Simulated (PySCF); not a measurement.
Match the calculated data to a structure.

All candidates are C5H11ClSi.

| technique | computed result |
| --- | --- |
| Triplet | lowest triplet excitation (Tamm–Dancoff): 6.61 eV [TDA PBE0/def2-SVPD] |
| Polarisability | 97.1 au [PBE0/def2-SVPD] |
| Dipole | 2.31 D [PBE0/def2-SVPD] |
| UV, first state | lowest singlet excitation: 7.15 eV (173 nm, f = 0.001) [TDDFT PBE0/def2-SVPD] |
| UV, strongest line | among the 8 lowest singlet transitions: S3 at 7.69 eV (161 nm, f = 0.065) [TDDFT PBE0/def2-SVPD] |
| Rotational structure | rotational constants A, B, C: 1.833, 1.707, 0.938 GHz [GFN2-xTB] |

Electronic properties: PySCF, gas phase, density fitting. Levels stand in brackets. One conformer (not necessarily the lowest) at the GFN2-xTB geometry, without solvent, vibrations or thermal averaging.

Question: Which candidate is it?
A. `[SiH3][C@@H]1CCC[C@H]1Cl`
B. `[SiH3]C/C=C/CCCl`
C. `CC(C)[SiH2]/C=C\Cl`
D. `C=C(Cl)[SiH2]C(C)C`

Answer: A. It is `[SiH3][C@@H]1CCC[C@H]1Cl`. Numbering: `[SiH3:1][C@@H:2]1[CH2:3][CH2:4][CH2:5][C@H:6]1[Cl:7]`. Its formula, C5H11ClSi, gives 1 degree of unsaturation: 1 ring and 0 π bonds in the structure found. The optimised geometry has point group C1 and is an asymmetric top.

The others, at the same levels:
- `[SiH3]C/C=C/CCCl` fails: its computed lowest singlet excitation is 6.29 eV (197 nm, f = 0.413) (against 7.15 eV), lowest triplet excitation (Tamm–Dancoff) is 4.18 eV (against 6.61 eV) and static isotropic polarisability is 107.0 au (against 97.1 au).
- `CC(C)[SiH2]/C=C\Cl` fails: its computed lowest singlet excitation is 5.95 eV (208 nm, f = 0.170) (against 7.15 eV), lowest triplet excitation (Tamm–Dancoff) is 3.96 eV (against 6.61 eV) and static isotropic polarisability is 101.0 au (against 97.1 au).
- `C=C(Cl)[SiH2]C(C)C` fails: its computed lowest singlet excitation is 6.26 eV (198 nm, f = 0.064) (against 7.15 eV), lowest triplet excitation (Tamm–Dancoff) is 4.02 eV (against 6.61 eV) and strongest line among the 8 lowest singlet transitions is S2 at 6.37 eV (195 nm, f = 0.180) (against S3 at 7.69 eV).

Each candidate is one conformer, not necessarily the lowest. Dipoles, sizes and rotational constants follow the conformer. The torsions of the flexible species, by atom-mapped SMILES:
- `[SiH3:1][CH2:2]/[CH:3]=[CH:4]/[CH2:5][CH2:6][Cl:7]`: Si1–C2–C3–C4 108°, C3–C4–C5–C6 122°, C4–C5–C6–Cl7 -179°
- `[CH3:1][CH:2]([CH3:3])[SiH2:4]/[CH:5]=[CH:6]\[Cl:7]`: C1–C2–Si4–C5 -178°, C2–Si4–C5–C6 -70°
- `[CH2:1]=[C:2]([Cl:3])[SiH2:4][CH:5]([CH3:6])[CH3:7]`: C1–C2–Si4–C5 122°, C2–Si4–C5–C6 178°

The conformers of `[SiH3][C@@H]1CCC[C@H]1Cl` aren't listed.

Run times: 4 timed runs behind this (TDDFT PBE0/def2-SVPD; inputs of 18 atoms) needed 45 s to 1.7 min of wall time each, on one thread of various Arm Neoverse processors. The hosts were shared with other jobs.
